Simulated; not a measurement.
A nudged elastic band was laid between two geometries of C$_{2}$H$_{7}$ClSn (11 atoms, charge 0, multiplicity 1).

All numbers below come from RKS PBE0-D4/def2-SVP.

```json
{
 "movable images": "5",
 "climbing image": "yes",
 "spring": "5.0 eV/Å²",
 "optimiser": "quadratic models (default)",
 "start path": "through a guess of the saddle point",
 "force threshold": "0.05 eV/Å",
 "iteration limit": "60",
 "end points": "relaxed"
}
```

Image 0:

```xyz
11
Properties=species:S:1:pos:R:3
Sn 0.114 0.027 0.403
H -0.460 -0.271 1.994
C 2.249 0.087 0.284
H 2.670 -0.859 0.652
H 2.551 0.230 -0.763
H 2.641 0.916 0.890
C -0.839 1.705 -0.524
H -1.909 1.494 -0.658
H -0.724 2.602 0.103
H -0.383 1.889 -1.506
Cl -0.543 -1.861 -0.871
```

Image 6:

```xyz
11
Properties=species:S:1:pos:R:3
Sn -1.120 -0.233 0.698
H 1.548 0.241 1.615
C 2.180 0.222 0.712
H 1.781 -0.488 -0.027
H 2.230 1.227 0.274
H 3.185 -0.105 1.012
C -0.947 1.510 -0.626
H -1.915 1.649 -1.138
H -0.718 2.430 -0.065
H -0.180 1.334 -1.394
Cl -0.679 -1.829 -1.058
```

(1) What changes between the two ends?

(2) What energy profile does the band end with?

(3) What is the geometry of the highest image?

Answers

(1) Bonds broken: Sn1–H2, Sn1–C3. Bonds formed: H2–C3. C2H7ClSn becomes CH3ClSn + CH4.

(2) It converged. The highest image is number 3 of 0 to 6, 2.45 eV above the first end and 2.57 eV above the last; the last end lies 0.12 eV below the first. Neighbouring images differ by up to 2.4 eV, so the band resolves the path poorly. A vibrational analysis at the climbing image gives one clearly imaginary mode, 1125i cm⁻¹: a first-order saddle point. The orbitals stay closed-shell, which can raise the energy where a bond breaks towards radicals; this wasn't checked here.

```csv
image,path coordinate (Å),energy (eV),Sn1–H2 (Å),Sn1–C3 (Å),H2–C3 (Å)
0,0.00,0.00,1.72,2.14,3.22
1,1.39,0.01,1.72,2.14,3.23
2,2.77,0.08,1.70,2.13,3.08
3,4.16,2.45,1.70,2.43,1.87
4,4.82,0.56,1.99,2.69,1.22
5,5.48,-0.10,2.52,3.18,1.11
6,6.14,-0.12,2.86,3.33,1.10
```

(3) 
```xyz
11
Properties=species:S:1:pos:R:3
Sn -0.448 -0.024 0.718
H 0.796 -0.092 1.881
C 1.955 0.247 0.451
H 2.040 -0.301 -0.499
H 2.117 1.328 0.337
H 2.649 -0.178 1.188
C -0.774 1.559 -0.702
H -1.847 1.648 -0.911
H -0.394 2.497 -0.274
H -0.224 1.302 -1.617
Cl -0.504 -2.027 -0.570
```

Run time: 4 min on 2 threads of Intel(R) Xeon(R) 6975P-C (Granite Rapids), on a shared host, peak memory 0.28 GiB.
